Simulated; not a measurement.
Start from `C=N[SiH]([SiH3])Cl` and change one atom or group to get `C=N[SiH2]Cl`.

PBE0-D4/def2-TZVP geometries, multiplicity 1. Each molecule was computed in one conformer, which needn't be the lowest.

```json
{"property": "HOMO–LUMO gap (PBE/def2-TZVPP) / eV", "`C=N[SiH]([SiH3])Cl`": "3.77"}
{"property": "HOMO energy (PBE0/def2-TZVPP) / eV", "`C=N[SiH]([SiH3])Cl`": "-7.55"}
{"property": "HOMO–LUMO gap (PBE0/def2-TZVPP) / eV", "`C=N[SiH]([SiH3])Cl`": "6.24"}
{"property": "HOMO energy (ωB97M-V/def2-TZVPP) / eV", "`C=N[SiH]([SiH3])Cl`": "-9.86"}
{"property": "size of the dipole moment (ωB97M-V/def2-TZVPP) / D", "`C=N[SiH]([SiH3])Cl`": "1.13"}
{"property": "HOMO–LUMO gap (B3LYP/def2-TZVPP) / eV", "`C=N[SiH]([SiH3])Cl`": "5.78"}
```

(1) Give the same properties after the change, and the shifts. (Estimate.)

## Answers

(1) The program gave:
```json
{"property": "HOMO–LUMO gap (PBE/def2-TZVPP) / eV", "`C=N[SiH2]Cl`": "3.80", "shift": "0.03"}
{"property": "HOMO energy (PBE0/def2-TZVPP) / eV", "`C=N[SiH2]Cl`": "-7.59", "shift": "-0.04"}
{"property": "HOMO–LUMO gap (PBE0/def2-TZVPP) / eV", "`C=N[SiH2]Cl`": "6.31", "shift": "0.07"}
{"property": "HOMO energy (ωB97M-V/def2-TZVPP) / eV", "`C=N[SiH2]Cl`": "-9.90", "shift": "-0.04"}
{"property": "size of the dipole moment (ωB97M-V/def2-TZVPP) / D", "`C=N[SiH2]Cl`": "1.21", "shift": "0.08"}
{"property": "HOMO–LUMO gap (B3LYP/def2-TZVPP) / eV", "`C=N[SiH2]Cl`": "5.84", "shift": "0.06"}
```

Dipoles are sizes alone; their direction can turn.

B3LYP here is the variant with VWN-RPA as its local correlation; programs differ in this.

Positive LUMOs are unbound, so they and the gaps depend on the basis.

Wall-clock times of runs on species here (8 to 11 atoms): PBE0-D4/def2-TZVPP single point (2 runs), 3.5 to 3.9 s each on 2 to 4 threads; B97M-V/def2-TZVPP single point, 12 s on 2 threads; wB97M-V/def2-TZVPP single point (2 runs), 14 s each on 2 to 4 threads; PBE0-D4/def2-TZVP relaxation (2 runs), 37 to 38 s each on 2 to 4 threads; PBE0-D4/def2-TZVP vibrational analysis, 2 min on 2 threads. The processor was Arm Neoverse V1. The hosts were shared, and the program was a development build.
